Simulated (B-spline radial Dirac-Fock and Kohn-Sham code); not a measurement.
# Scattering functions of Tb

System: the free terbium atom in the configuration [Xe] 4f9 5d2 (not the ground configuration).

Input of the calculation (task.json; shells as n, l, electrons):

```json
{"items": [{
  "Z": 65,
  "q": 0,
  "cfg": [[1, 0, 2], [2, 0, 2], [2, 1, 6], [3, 0, 2], [3, 1, 6], [3, 2, 10], [4, 0, 2], [4, 1, 6], [4, 2, 10], [4, 3, 9], [5, 0, 2], [5, 1, 6], [5, 2, 2]],
  "A": 159,
  "rrms": 5.06,
  "do": ["scatter"],
  "s": [0.0, 0.05, 0.1, 0.15, 0.2, 0.25, 0.3, 0.35, 0.4, 0.45, 0.5, 0.6, 0.7, 0.8, 0.9, 1.0, 1.1, 1.2, 1.4, 1.6, 1.8, 2.0, 2.5, 3.0, 3.5, 4.0, 5.0, 6.0],
  "pz": [0, 0.1, 0.2, 0.3, 0.4, 0.5, 0.6, 0.8, 1.0, 1.2, 1.4, 1.6, 1.8, 2.0, 2.5, 3.0, 4.0, 5.0, 7.0, 10.0, 15.0, 20.0, 30.0, 40.0, 60.0, 100.0],
  "hv_scatter": [8047.8, 17479.3, 20000, 30000, 50000, 100000, 200000, 1000000]
}]}
```

Run with: `python xray_run.py task.json out`

Method: Dirac-Fock densities. Computed with a radial B-spline solver. f₀ is the Fourier transform of the spherical electron density, S the Waller-Hartree incoherent function, and s = sin θ/λ.

```tsv
s (Å⁻¹)	f₀	S
0	65.000	0.000
0.05	63.595	1.855
0.1	60.797	4.492
0.15	57.546	7.155
0.2	54.032	9.817
0.25	50.488	12.327
0.3	47.111	14.664
0.35	44.001	16.833
0.4	41.183	18.826
0.45	38.635	20.642
0.5	36.321	22.297
0.6	32.253	25.248
0.7	28.782	27.885
0.8	25.826	30.306
0.9	23.351	32.551
1	21.318	34.647
1.1	19.670	36.609
1.2	18.334	38.436
1.4	16.295	41.655
1.6	14.699	44.285
1.8	13.261	46.409
2	11.886	48.155
2.5	8.859	51.502
3	6.790	53.981
3.5	5.601	55.904
4	4.912	57.429
5	3.979	59.655
6	3.146	61.129
```

f₀ starts at the number of electrons, 65, and has fallen to half at s ≈ 0.59 Å⁻¹. The sum of ⟨r²⟩ over the electrons is 89.86 bohr². It fixes the forward electron scattering factor, f_e(0) = (a₀/3)Σ⟨r²⟩ = 15.850 Å.
